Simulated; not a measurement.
A set of 12 reactions (group exchange), with CCSD(T)/CBS values in kJ/mol:

```
                                                                                     reaction      ΔE
                                         `[SiH3][O][ZnH]` + `BCl` → `Cl[BH][ZnH]` + `O[SiH3]`   101.3
                                          `C=C[SiH2]I` + `CCOC=O` → `C=CC(=O)OCC` + `[SiH3]I`     9.0
                                    `C=C[SiH2]I` + `O=CC[SiH3]` → `[SiH3][SiH2]I` + `C=CCC=O`    29.8
                                                             `CCOCCCl` + CH₄ → `CCCOCC` + HCl   -11.6
                                                    `C=CCB(F)F` + `CON` → `COB(F)F` + `C=CCN`  -260.8
                       `[CH3][Mo](=[O])(=[O])[OH]` + CH₄ → `[CH3][Mo]([CH3])(=[O])=[O]` + H₂O   118.5
                 `C=C([SiH3])[SeH]` + `[CH3][GeH2][F]` → `[CH3][GeH]([F])[SeH]` + `C=C[SiH3]`  -100.0
                                          `FC#C[TeH]` + `CCC1=NC1` → `[TeH]C1=NC1` + `CCC#CF`     0.9
`[SiH3][SiH]1[O][AlH]1` + `[CH3][AlH][SiH3]` → `[CH3][Al]([SiH3])[SiH3]` + `[O]1[AlH][SiH2]1`    -4.5
                                         `CO[SiH](C)[SiH3]` + `BC` → `CB[SiH3]` + `CO[SiH2]C`    13.1
                    `B[SiH](F)[SiH2]N` + `N[SiH](Cl)Cl` → `N[SiH2][Si](N)(Cl)Cl` + `B[SiH2]F`    -5.3
           `[Cl][Ge]([Cl])([Cl])[SeH]` + `[SiH3]CS` → `SC[SiH2][SeH]` + `[Cl][GeH]([Cl])[Cl]`    -4.2
```

Program: an electronic-structure code. Geometries: PBE0-D4/def2-TZVP. ΔE: electronic, gas phase. CBS: MP2 limit from def2 TZ/QZ plus the TZ coupled-cluster correction, frozen cores. This one scheme is used for every species. DFT in def2-TZVPP. B3LYP here is the variant with VWN-RPA as its local correlation; programs differ in this. Elements past krypton have def2 core potentials. For Ge, I, Mo, Se, Te outer-core shells are correlated without core-valence functions, which leaves a few kJ/mol of doubt a bond. Scalar relativity is left out up to krypton. Each species was taken in one conformer, which may not be the lowest.

Task: Give the mean, mean absolute and largest difference (level minus CCSD(T)/CBS, kJ/mol) for: PBE-D4, r2SCAN-D4, PBE0-D4, B3LYP-D4, ωB97M-V, B2PLYP, PBE, PBE0, B3LYP, SCS-MP2/def2-TZVPP, HF/def2-QZVPP, MP2/def2-QZVPP, SCS-MP2/def2-QZVPP, MP2/CBS(def2). (Estimate.)

Result: the program gave:
```tsv
level	mean	mean absolute	largest
PBE-D4	0.8	7.5	21.8
r2SCAN-D4	1.5	4.4	14.0
PBE0-D4	-0.7	4.4	-13.2
B3LYP-D4	2.0	4.0	12.2
ωB97M-V	1.3	3.4	8.3
B2PLYP	2.0	2.9	12.9
PBE	0.6	7.8	22.0
PBE0	-0.9	5.0	-13.8
B3LYP	1.5	5.1	15.8
SCS-MP2/def2-TZVPP	2.1	3.3	9.5
HF/def2-QZVPP	0.5	7.4	19.5
MP2/def2-QZVPP	1.2	3.2	-9.2
SCS-MP2/def2-QZVPP	1.8	3.3	9.9
MP2/CBS(def2)	0.8	3.2	-9.4
```

The largest T1 diagnostic in the set is 0.025, for `[CH3][Mo]([CH3])(=[O])=[O]` (customary mark 0.02).

CCSD(T)/CBS is a level of theory with its own doubt, and the functionals carry their triple-zeta basis error, so these figures describe this set and don't rank the functionals.

Wall-clock times of runs on species here (2 to 18 atoms): PBE-D4/def2-TZVPP single point (46 runs), 0.25 to 9.5 s each on 2 to 4 threads, plus one NVIDIA H100 GPU for 6 of the runs; r2SCAN-D4/def2-TZVPP single point (46 runs), 0.45 to 8 s each on 2 to 4 threads, plus one NVIDIA H100 GPU for 6 of the runs; MP2/def2-QZVPP single point (38 runs), 4.3 to 36 s each on 2 to 4 threads, plus one NVIDIA H100 GPU for 5 of the runs; PBE0-D4/def2-TZVP vibrational analysis (38 runs), 0.8 s to 3.1 min each on 2 to 4 threads, plus one NVIDIA H100 GPU for 2 of the runs. They ran on various AMD EPYC, Arm Neoverse and Intel Xeon processors (where recorded). Some hosts and some GPUs were shared, so the times are rough. The program was a development build.
